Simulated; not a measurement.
The same ligand exchange along the group C, Si, Ge, Sn.

Computed with an electronic-structure code on PBE0-D4/def2-TZVP structures; ΔE is electronic, products minus reactants. CCSD(T)/CBS is the MP2 limit (def2-TZVPP, def2-QZVPP) plus CCSD(T) − MP2 in def2-TZVPP, frozen cores. This one scheme is used for every species. Functionals use def2-TZVPP. Elements past krypton have def2 core potentials. For Ge, Sn outer-core shells are correlated without core-valence functions, which leaves a few kJ/mol of doubt a bond. Scalar relativity is left out up to krypton. One conformer a species, not always the lowest.

```json
{"reaction": "`OC(O)(F)Cl` + HCl → `OC(O)(Cl)Cl` + H–F", "r2SCAN-D4 (kcal/mol)": "9.0", "CCSD(T)/CBS(def2) (kcal/mol)": "5.8"}
{"reaction": "`O[Si](O)(F)Cl` + HCl → `O[Si](O)(Cl)Cl` + H–F", "r2SCAN-D4 (kcal/mol)": "12.8", "CCSD(T)/CBS(def2) (kcal/mol)": "12.1"}
{"reaction": "`[OH][Ge]([OH])([F])[Cl]` + HCl → `[OH][Ge]([OH])([Cl])[Cl]` + H–F", "r2SCAN-D4 (kcal/mol)": "-0.7", "CCSD(T)/CBS(def2) (kcal/mol)": "-1.9"}
{"reaction": "`[OH][Sn]([OH])([F])[Cl]` + HCl → `[OH][Sn]([OH])([Cl])[Cl]` + H–F", "r2SCAN-D4 (kcal/mol)": "-7.4", "CCSD(T)/CBS(def2) (kcal/mol)": "-8.9"}
```

Largest T1 diagnostic: 0.014, for `[OH][Sn]([OH])([F])[Cl]`.

Wall-clock times of runs on species here: PBE0-D4/def2-TZVP vibrational analysis (8 runs), 1.2 s to 2.6 min each. They ran on 2 to 4 threads of various Arm Neoverse and Intel Xeon processors (where recorded). Some shared hosts; development build.
